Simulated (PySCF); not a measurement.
Te(I)(OMe) (CH3IOTe), SMILES CO[Te]I.

Geometry optimised at B3LYP-D3(BJ)/def2-SVP. The structure was generated by enumeration, and PubChem lists no compound with its InChIKey, so it may never have been made. The def2 effective core potentials stand for the cores of I, Te; spin–orbit coupling is left out. The values are those of a single conformer.

Two levels are set side by side: PBE/def2-TZVP (PySCF) and M06-2X/def2-TZVP (PySCF). Same geometry, gas phase. Differences are taken from unrounded values.

```tsv
quantity	PBE
orbital gap (eV)	1.72
highest occupied level (eV)	-5.24
lowest empty level (eV)	-3.52
dipole moment (D)	1.45
mean polarisability (bohr³)	90.5
```

### Question
These are the PBE values. What does M06-2X give? (An estimate is asked for; the answer gives what the named calculation found.)

### Answer

```
quantity                     M06-2X  PBE minus M06-2X
---------------------------  ------  ----------------
orbital gap (eV)               5.47             -3.75
highest occupied level (eV)   -7.52              2.28
lowest empty level (eV)       -2.04             -1.47
dipole moment (D)              1.59             -0.13
mean polarisability (bohr³)    86.5               4.1
```

PBE's occupied levels lie high since its potential decays too fast outside the molecule; exact exchange lowers them and widens the gap. PBE's more diffuse valence density responds more strongly to a field. Differences between two approximate levels are no errors against the true value.

Rough cost on one machine, each run with all the roots and properties that it gave: M06-2X against PBE about 4 times.
